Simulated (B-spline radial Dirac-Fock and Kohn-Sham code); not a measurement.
**Dipole and non-dipole photoemission parameters of Hs³⁺ 6s**

System: Hs³⁺ in the configuration [Rn] 5f14 6d4 7s1 (predicted ground configuration); threshold 144.8 eV (orbital energy of the model). Model: Dirac-Hartree-Slater photoionisation with a Latter tail; cross sections with all multipoles, angular parameters from the dipole term and its interference with E2. Program: a radial atomic solver.

For linearly polarised light dσ/dΩ = σ/(4π) [1 + β P₂(cos θ) + (δ + γ cos²θ) sin θ cos φ], with θ from the polarisation vector and φ the angle between the beam and the projection of the electron momentum on the plane normal to the polarisation.

| hν (eV) | σ (kb) | β | γ |
| --- | --- | --- | --- |
| 200 | 76.8 | -0.689 | 0.001 |
| 400 | 21.9 | -0.361 | 0.015 |
| 484 | 16.3 | -0.177 | 0.095 |
| 812 | 7.78 | 0.357 | 0.388 |
| 966 | 6.04 | 0.507 | 0.490 |
| 1253.6 | 4.14 | 0.711 | 0.632 |
| 1590 | 2.91 | 0.870 | 0.746 |
| 2000 | 2.06 | 0.999 | 0.826 |
| 2750 | 1.26 | 1.150 | 0.880 |
| 3220 | 0.984 | 1.215 | 0.884 |
| 3240 | 0.974 | 1.218 | 0.884 |
| 4000 | 0.697 | 1.295 | 0.861 |
| 4080 | 0.675 | 1.302 | 0.857 |
| 4090 | 0.672 | 1.303 | 0.856 |
| 5470 | 0.415 | 1.389 | 0.754 |
| 5480 | 0.414 | 1.389 | 0.753 |
| 6000 | 0.355 | 1.413 | 0.706 |
| 6440 | ? | ? | ? |
| 9220 | 0.171 | 1.509 | 0.422 |
| 11700 | 0.113 | 1.554 | 0.236 |
| 12000 | 0.108 | 1.558 | 0.216 |
| 12500 | 0.100 | 1.565 | 0.183 |

Q: Give the values at 6440 eV.

A: σ = 0.315 kb, β = 1.430, γ = 0.666.

Values without a named source are computed, but for edge energies of neutral atoms, which are taken from tables.
